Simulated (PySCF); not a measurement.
These 4 structures share the formula C8H8F2. Method: PySCF 2.14.0, PBE0-D3(BJ)/def2-SVP geometry optimisation, gas phase. Energies are electronic, without zero-point or thermal terms, for one conformer each. No frequencies were run at this level. Point groups hold within 0.08 Å.

Problem. Rank from lowest to highest electronic energy at this level (kcal/mol).
A. `[CH3:1][C:2]([F:3])([F:4])[c:5]1[cH:6][cH:7][cH:8][cH:9][cH:10]1` with C1–C2–C5–C6 96°
B. `[F:1][CH:2]([F:3])[CH2:4][c:5]1[cH:6][cH:7][cH:8][cH:9][cH:10]1` with F1–C2–C4–C5 66°, C2–C4–C5–C6 106° (PhCH2CHF2)
C. `[F:1][CH:2]([F:3])[C:4]1=[CH:5][CH:6]=[CH:7][C:8]12[CH2:9][CH2:10]2` with F1–C2–C4–C5 119°
D. `[F:1][CH:2]([F:3])[C@H:4]1[C@H:5]2[CH:6]=[CH:7][C@@H:8]1[CH:9]=[CH:10]2` with F1–C2–C4–C5 -175°

Solution. A (0.0), B (3.6), C (42.8), D (51.0).

As drawn, the lowest has an aromatic ring, which the highest lacks; the highest has a C=C bond outside aromatic rings, which the lowest lacks.

```json
{"SMILES": "CC(F)(F)c1ccccc1", "E (Eh)": "-508.45088", "E rel (kcal/mol)": "0.0", "dipole (D)": "2.23", "point group": "near Cs", "A, B, C (MHz)": "2734, 948.1, 816.2"}
{"SMILES": "FC(F)Cc1ccccc1", "E (Eh)": "-508.44514", "E rel (kcal/mol)": "3.6", "dipole (D)": "1.91", "point group": "C1", "A, B, C (MHz)": "3327, 735.0, 639.8"}
{"SMILES": "FC(F)C1=CC=CC12CC2", "E (Eh)": "-508.38265", "E rel (kcal/mol)": "42.8", "dipole (D)": "1.51", "point group": "near Cs", "A, B, C (MHz)": "2024, 1234, 952.7"}
{"SMILES": "FC(F)[C@H]1[C@H]2C=C[C@@H]1C=C2", "E (Eh)": "-508.36965", "E rel (kcal/mol)": "51.0", "dipole (D)": "2.29", "point group": "Cs", "A, B, C (MHz)": "2501, 1083, 1028"}
```

Problem. As an exercise, what shares would exp(−E/RT) give at 500 K from these electronic energies alone (no entropy, no degeneracies)?

Solution. RT = 0.994 kcal/mol: CC(F)(F)c1ccccc1 97.4 %, FC(F)Cc1ccccc1 2.6 %, FC(F)C1=CC=CC12CC2 under 0.1 %, FC(F)[C@H]1[C@H]2C=C[C@@H]1C=C2 under 0.1 %.

Cost: 4 timed runs behind this (PBE0-D3(BJ)/def2-SVP geometry optimisation; inputs of 18 atoms) took 2 to 2.9 min of wall time each, on one thread of Arm Neoverse N1 or Arm Neoverse V1 (where recorded). Some hosts were shared with other jobs, which can slow a run.
